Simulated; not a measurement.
Results of a calculation; reference values are marked as such.
Question: All-electron atom: Pa V in [Rn] 5f1. Level of theory: Dirac Kohn-Sham, Slater X-alpha with alpha = 0.804, spin-unpolarised, spherical densities, finite nucleus; open shells fill j = l - 1/2 first; Fermi nuclear charge, rms radius 5.6995 fm (a radial shooting solver on a logarithmic mesh with Libxc functionals). Some entries of the table are withheld. Estimate them.

| orbital | occ. | eigenvalue (hartree) | <r> (bohr) | r(max) (bohr) |
|---|---|---|---|---|
| 1s1/2 | 2 | -4145.286 | 0.01388 | 0.008291 |
| 2s1/2 | 2 | (1) | 0.05746 | 0.04936 |
| 2p1/2 | 2 | -746.9026 | 0.04655 | 0.03527 |
| 2p3/2 | 4 | -613.2411 | 0.05663 | 0.04408 |
| 3s1/2 | 2 | -195.9209 | 0.1495 | 0.1392 |
| 3p1/2 | 2 | -183.5988 | 0.1404 | 0.1288 |
| 3p3/2 | 4 | -152.8554 | 0.1585 | 0.1463 |
| 3d3/2 | 4 | -132.8377 | 0.1367 | 0.1125 |
| 3d5/2 | 6 | -126.5462 | 0.1421 | 0.1172 |
| 4s1/2 | 2 | -50.75735 | (2) | 0.3097 |
| 4p1/2 | 2 | (3) | 0.3234 | 0.3055 |
| 4p3/2 | 4 | (4) | 0.3596 | 0.3397 |
| 4d3/2 | 4 | -28.12616 | 0.3566 | 0.3274 |
| 4d5/2 | 6 | -26.64545 | 0.3675 | 0.3373 |
| 4f5/2 | 6 | -14.73882 | 0.3575 | 0.2872 |
| 4f7/2 | 8 | -14.35474 | 0.3629 | 0.2915 |
| 5s1/2 | 2 | -12.34117 | 0.6795 | 0.6449 |
| 5p1/2 | 2 | -10.17145 | 0.7070 | 0.6636 |
| 5p3/2 | 4 | -8.28645 | 0.7855 | 0.7353 |
| 5d3/2 | 4 | -5.07753 | 0.8808 | 0.7966 |
| 5d5/2 | 6 | -4.79594 | 0.9084 | 0.8202 |
| 6s1/2 | 2 | -3.04107 | 1.467 | 1.363 |
| 6p1/2 | 2 | -2.38607 | 1.614 | 1.478 |
| 6p3/2 | 4 | -2.03678 | 1.801 | 1.651 |
| 5f5/2 | 1 | -1.47728 | 1.339 | 1.058 |
| 5f7/2 | 0 | -1.44383 | 1.364 | 1.076 |

Answer: 
(1) 2s1/2 eigenvalue (hartree): -773.4248
(2) 4s1/2 <r> (bohr): 0.3252
(3) 4p1/2 eigenvalue (hartree): -45.16902
(4) 4p3/2 eigenvalue (hartree): -37.17268

Cost: the run behind this took 0.23 s of wall time on one thread (processor not recorded).
